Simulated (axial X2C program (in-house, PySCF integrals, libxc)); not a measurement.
# Outer orbitals of HAt at 1.730 Å, HF

All values were computed with an in-house relativistic program for diatomic molecules. Spin-free means the one-electron spin-free X2C Hamiltonian; two-component (2c) means X2C with spin–orbit coupling and atomic mean-field two-electron Coulomb and Gaunt terms, so the difference of the two also holds small scalar two-electron terms. Basis: At dyall-v3z [12s14p10d5f], H dyall-v3z [6s2p1d] (cores contracted in-house); Gaussian nuclei, density fitting, unrestricted open shells. Masses: At 209.987 u, H 1.008 u.

The distance is close to the 2c PBE0 minimum; the highest filled and lowest empty levels are listed.

Spin-free orbitals, state M_S = 0, Λ = 0 (closed shell) (Löwdin shares):

| symmetry | occupied | ε (eV) | atomic character |
| --- | --- | --- | --- |
| σα | yes | -26.15 | 81% At s, 14% H s, 4% H p |
| σα | yes | -13.80 | 52% At p, 39% H s, 6% At s |
| π-α | yes | -9.97 | 98% At p, 2% H p |
| π+α | yes | -9.97 | 98% At p, 2% H p |
| σα | no | 1.47 | 45% H s, 26% At p, 13% H p |
| σα | no | 4.11 | 57% H s, 28% At p, 12% At d |
| σα | no | 5.61 | 53% At p, 29% At s, 8% At d |
| π-α | no | 5.74 | 100% At p |
| π+α | no | 5.74 | 100% At p |

One partner of each degenerate Kramers or spin pair is listed.

Spinors with spin–orbit coupling (state Ω = 0):

```csv
ω,occupied,ε (eV),atomic character,λ mixture
1/2,yes,-26.11,"82% At s, 13% H s, 4% H p",100% σ
1/2,yes,-14.39,"64% At p, 28% H s, 4% At s","83% σ, 17% π"
1/2,yes,-10.86,"84% At p, 11% H s","80% π, 20% σ"
3/2,yes,-8.94,"97% At p, 2% H p",100% π
1/2,no,1.52,"44% H s, 28% At p, 12% H p","98% σ, 2% π"
1/2,no,4.15,"57% H s, 28% At p, 12% At d",100% σ
1/2,no,5.08,"86% At p, 8% At s, 3% H s","61% π, 39% σ"
1/2,no,5.95,"64% At p, 24% At s, 7% At d","63% σ, 37% π"
```

One partner of each degenerate Kramers or spin pair is listed.

(1) How does the gap between the highest filled and lowest empty level change from the spin-free to the 2c table?

Mulliken charges and populations of the two-component result (they depend on the basis, above all on diffuse functions):

At 0.12 e (s 11.93 p 28.92 d 30.01 f 14.01), H -0.12 e (s 1.06 p 0.06).

Occupations by symmetry block were frozen at the best pattern of an incomplete PBE0 search.

## Answers

(1) From 11.44 to 10.46 eV at HF, a change of -0.98 eV.

Timing: 3 timed runs behind this (inputs of 2 atoms) took 1.6 to 23 s of wall time each, on one thread (processor not recorded).
